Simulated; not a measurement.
A set of 12 reactions (ligand exchange), with CCSD(T)/CBS values in kJ/mol:

```csv
reaction,ΔE
`C[O][Ge]([CH3])([F])[SH]` + NH₃ → `[CH3][Ge]([NH2])([F])[SH]` + CH₃OH,34.4
`[BH2][GaH2]` + H₂Se → `[GaH2][SeH]` + BH₃,-127.5
`[Cl][GaH][Cl]` + CH₃SH → `C[S][GaH][Cl]` + HCl,21.0
`SC[O][SnH3]` + `C=N` → `C=[N][SnH3]` + `OCS`,47.7
`F[SiH](F)[Si](F)(F)F` + `F[Si](F)(F)S` → `F[Si](F)(F)S[Si](F)(F)F` + `F[SiH2]F`,-83.8
`C[SiH2]CF` + HBr → `FC[SiH2]Br` + CH₄,-102.0
`C[SiH](Cl)[SbH2]` + H₂Te → `[SbH2][TeH]` + `C[SiH2]Cl`,-46.4
`OBN[SiH2]O` + `OCS` → `O[SiH2]OCS` + `NBO`,-67.9
`F[SiH]([SiH3])[SiH3]` + `O[SiH3]` → `F[SiH]([SiH3])O[SiH3]` + SiH₄,-130.7
`CO[SiH2][SnH3]` + `O[SiH3]` → `[SiH3][O][SnH3]` + `CO[SiH3]`,-15.3
`BO[SiH2][GeH2][F]` + `CCN[SiH2]Cl` → `BN(CC)[SiH2]Cl` + `O[SiH2][GeH2][F]`,-3.4
`[NH2][SnH2][Cl]` + NH₃ → `[NH2][SnH2][NH2]` + HCl,105.4
```

Isolated molecules relaxed with PBE0-D4/def2-TZVP; ΔE leaves out vibrations. CCSD(T)/CBS is the MP2 limit (def2-TZVPP, def2-QZVPP) plus CCSD(T) − MP2 in def2-TZVPP, frozen cores. This one scheme is used for every species. DFT in def2-TZVPP. Elements past krypton have def2 core potentials. For Br, Ga, Ge, Sb, Se, Sn, Te outer-core shells are correlated without core-valence functions, which leaves a few kJ/mol of doubt a bond. Scalar relativity is left out up to krypton. One conformer a species, not always the lowest.

Question: Give the mean, mean absolute and largest difference (level minus CCSD(T)/CBS, kJ/mol) for: r2SCAN-D4, ωB97M-V, B2PLYP, PBE, r2SCAN, PBE0, MP2/def2-TZVPP, SCS-MP2/def2-TZVPP, CCSD/def2-TZVPP, HF/def2-QZVPP, SCS-MP2/def2-QZVPP, HF/CBS(def2), MP2/CBS(def2), CCSD/CBS(def2). (Best estimate.)

Answer: the program gave:
| level | mean | mean absolute | largest |
| --- | --- | --- | --- |
| r2SCAN-D4 | 2.1 | 3.0 | 6.5 |
| ωB97M-V | 0.9 | 2.5 | 6.2 |
| B2PLYP | 0.2 | 3.6 | 7.3 |
| PBE | 6.9 | 8.0 | 27.9 |
| r2SCAN | 2.2 | 2.9 | 7.1 |
| PBE0 | 4.9 | 6.7 | 19.1 |
| MP2/def2-TZVPP | -3.0 | 3.8 | -9.7 |
| SCS-MP2/def2-TZVPP | -2.7 | 4.6 | -11.5 |
| CCSD/def2-TZVPP | 0.7 | 3.3 | 6.4 |
| HF/def2-QZVPP | -2.5 | 14.0 | 27.5 |
| SCS-MP2/def2-QZVPP | -3.0 | 4.6 | -11.1 |
| HF/CBS(def2) | -2.5 | 14.1 | 27.6 |
| MP2/CBS(def2) | -3.5 | 3.9 | -10.1 |
| CCSD/CBS(def2) | 0.2 | 1.8 | 4.0 |

The largest T1 diagnostic in the set is 0.014, for `C=[N][SnH3]` (customary mark 0.02).

CCSD(T)/CBS is a level of theory with its own doubt, and the functionals carry their triple-zeta basis error, so these figures describe this set and don't rank the functionals.

Wall times of runs on species here (2 to 15 atoms): PBE0-D4/def2-TZVPP single point (44 runs), 0.2 to 13 s each on 2 to 4 threads, plus one NVIDIA H100 GPU for 3 of the runs; CCSD(T)/def2-QZVPP single point (14 runs), 0.95 to 87 s each on 2 to 4 threads, plus one NVIDIA H100 GPU for 2 of the runs; PBE0-D4/def2-TZVP relaxation (44 runs), 0.65 s to 2.6 min each on 2 to 4 threads, plus one NVIDIA H100 GPU for 4 of the runs; PBE0-D4/def2-TZVP vibrational analysis (35 runs), 1.5 s to 3.5 min each on 2 to 4 threads, plus one NVIDIA H100 GPU for one of the runs. They ran on various AMD EPYC, Arm Neoverse and Intel Xeon processors (where recorded). Some hosts and some GPUs were shared with other jobs. The program was a development build.
